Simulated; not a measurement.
A geometry optimisation was started from the structure below. H8O3Si3 (intended: SMILES O[SiH2][Si@H](O)O[SiH3]), H11 moved onto Si6.

```xyz
14

O     -1.5354     1.3102     1.2487
Si    -2.0168     0.0915     0.1407
Si    -0.2459    -0.6091    -1.0315
O     -0.7538    -1.8421    -2.1116
O      0.9327    -1.2612     0.0439
Si     2.0354     0.0102     0.4059
H     -1.0683     0.8199     1.9713
H     -2.5951    -1.0435     0.8756
H     -3.0217     0.6386    -0.7825
H      0.2771     0.5146    -1.8304
H      0.8931     0.2589    -0.4853
H      1.3273     1.1711     0.9675
H      3.0094    -0.4676     1.3980
H      2.7619     0.4084    -0.8103
```
Charge 0, spin multiplicity 1.

Method: B3LYP (VWN5)/def2-TZVP, restricted.

After 113 energy evaluations the energy has fallen by 147.0 kcal/mol and it ends as a complex of H6O3Si3 + H2 (closest contact O4···H10 2.5 Å), SMILES O=[Si](O[SiH3])[SiH2]O.[H][H]. Against the start: No longer counted as bonds: Si3–H10 (1.47 → 4.02 Å), Si3–H11 (1.53 → 4.76 Å), Si6–H11 (1.47 → 5.88 Å). Newly counted as bonds: H10–H11 (1.50 → 0.75 Å). The end point (C1): very flat minimum (lowest mode 15 cm⁻¹; its symmetry is not resolved).

Final geometry:
```xyz
14

O     -2.3167     0.4473     2.3957
Si    -2.5063     0.1134     0.7918
Si    -0.4348     0.0834    -0.3422
O     -0.2509     0.1918    -1.8488
O      0.7601    -0.1103     0.7405
Si     2.4205    -0.2255     0.8598
H     -1.6910    -0.0658     2.9140
H     -3.1386    -1.2070     0.5500
H     -3.3422     1.1889     0.2286
H      0.7633     0.1864    -4.1759
H      1.0758     0.1782    -4.8542
H      2.7251    -0.4169     2.2934
H      2.8957    -1.3862     0.0790
H      3.0400     1.0223     0.3682
```

Another start of this set ends 34.7 kcal/mol lower at this level (the intended structure, SMILES O[SiH2][Si@H](O)O[SiH3]; C1). Distances between the pieces and their soft modes are only loosely converged. Bonds are judged by distance (1.2 times the sum of covalent radii, 1.32 for bridging hydrogen, 1.5 where pieces are held stiffly; atoms across a flat four-ring of two O, N, S or halogen bridges, and doubly bridged s-block atoms, are not joined).
